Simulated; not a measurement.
Mt0.5+, configuration [Rn] 5f14 6d(up 3.5, down 3.5) 7s(up 1, down 0.5) (fractional occupations, a model configuration).

All-electron calculation, scalar-relativistic Kohn-Sham, r2SCAN, spin-polarised, spherical densities, finite nucleus; meta-GGA in the generalised Kohn-Sham scheme; Fermi nuclear charge, rms radius 6.02 fm (estimated from 0.836 A^(1/3) + 0.57 fm). Program: a radial shooting solver on a logarithmic mesh with Libxc functionals.

Energy parts (hartree):
part                        energy
total                  -43594.6884
kinetic                 56391.4066
electron-nucleus      -114998.7123
Hartree                 15659.7969
exchange-correlation     -647.1795

Orbitals (lengths in bohr, moments of r in powers of bohr):
orbital,occ.,eigenvalue (hartree),<1/r>,<r>
1s up,1,-6565.422,174.5,0.01033
1s down,1,-6565.422,174.5,0.01033
2s up,1,-1320.314,41.25,0.04334
2s down,1,-1320.314,41.25,0.04334
2p up,3,-1011.136,30.23,0.04306
2p down,3,-1011.136,30.23,0.04306
3s up,1,-351.7770,14.81,0.1128
3s down,1,-351.7768,14.81,0.1128
3p up,3,-268.7479,11.82,0.1216
3p down,3,-268.7477,11.82,0.1216
3d up,5,-215.1851,10.67,0.1120
3d down,5,-215.1850,10.67,0.1120
4s up,1,-99.17384,6.476,0.2409
4s down,1,-99.17349,6.476,0.2409
4p up,3,-72.22277,5.355,0.2679
4p down,3,-72.22237,5.355,0.2679
4d up,5,-51.73279,4.797,0.2768
4d down,5,-51.73238,4.797,0.2768
4f up,7,-32.29941,4.438,0.2640
4f down,7,-32.29905,4.438,0.2640
5s up,1,-24.98387,3.035,0.4802
5s down,1,-24.98355,3.035,0.4802
5p up,3,-16.16493,2.514,0.5516
5p down,3,-16.16452,2.514,0.5516
5d up,5,-8.80157,2.142,0.6253
5d down,5,-8.80084,2.143,0.6252
6s up,1,-4.33113,1.355,1.003
6s down,1,-4.33113,1.354,1.003
6p up,3,-2.05916,1.036,1.264
6p down,3,-2.05859,1.037,1.261
5f up,7,-2.02044,1.681,0.7750
5f down,7,-2.01964,1.681,0.7749
7s up,1,-0.45250,0.4873,2.602
7s down,0.5,-0.42751,0.4860,2.615
6d up,3.5,-0.37395,0.6667,1.941
6d down,3.5,-0.36341,0.6717,1.929

The highest occupied level is 6d down at -9.889 eV. The electron density at the nucleus is 3.073e+07 e/bohr^3 (large components only).

The run behind this needed 0.3 s of wall time on one thread (processor not recorded).
